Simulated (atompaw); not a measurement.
Be PAW (atompaw): all-electron and pseudo phase curves

Be (Z = 4), PAW, made with atompaw 4.2.0.5 (PBE, scalar-relativistic). Core [He], reference 2s2 2p0. Waves: 2s (bound): rc 1.45 bohr; 2s channel at 3.7 Ry: rc 1.45 bohr; 2p (bound, empty): rc 3.00 bohr; 2p channel at 0.8 Ry: rc 3.00 bohr; 3d channel at 0.45 Ry: rc 3.00 bohr. Local part: bessel scheme, radius 2.50 bohr. Core correction: smooth core density matched at 1.55 bohr. Augmentation charge: besselshape compensation charge, radius 2.20 bohr; PAW radius 3.00 bohr; waves and projectors: custom rrkj vanderbiltortho.

The phase is arctan(r·u′/u) with u = r·R(r), unwrapped; energies in Ry, scanned from -2 to 5 Ry. A pole is an energy at which the radial function vanishes at the test radius. The pseudo phase is shifted by a multiple of π to meet the all-electron one at the reference energy, and phase errors are pseudo minus all-electron; the curves can meet again beyond the range given. Levels narrower than the energy grid can be missing from the lists of poles.

Q: For each channel, where are the poles, and over which energies does the pseudopotential scatter like the atom?

A:

```tsv
channel	radius (bohr)	reference energy (Ry)	poles, all-electron	poles, pseudo	unbroken range about the reference energy with phases within 0.05 rad	phase error 1 Ry above the reference energy (rad)
s	3.01	-0.41	0.21, 4.60	0.21, 4.60	the whole range	+0.000
p	3.01	-0.15	0.48, 4.02	0.48, 4.11	the whole range	+0.000
d	3.01	0.45	2.41	2.49	below 3.4	+0.009
```

Phases in the p channel:

| E (Ry) | all-electron | pseudo |
| --- | --- | --- |
| -2.00 | 1.316 | 1.316 |
| -1.52 | 1.269 | 1.269 |
| -1.04 | 1.179 | 1.179 |
| -0.56 | 0.911 | 0.911 |
| -0.08 | -0.760 | -0.760 |
| 0.40 | -1.529 | -1.529 |
| 0.88 | -1.732 | -1.732 |
| 1.36 | -1.947 | -1.947 |
| 1.84 | -2.643 | -2.641 |
| 2.32 | -4.121 | -4.116 |
| 2.80 | -4.486 | -4.482 |
| 3.28 | -4.612 | -4.607 |
| 3.76 | -4.683 | -4.676 |
| 4.24 | -4.735 | -4.725 |
| 4.72 | -4.784 | -4.768 |

Run time: the atompaw run behind this needed 0.53 s of wall time on one thread (processor not recorded).
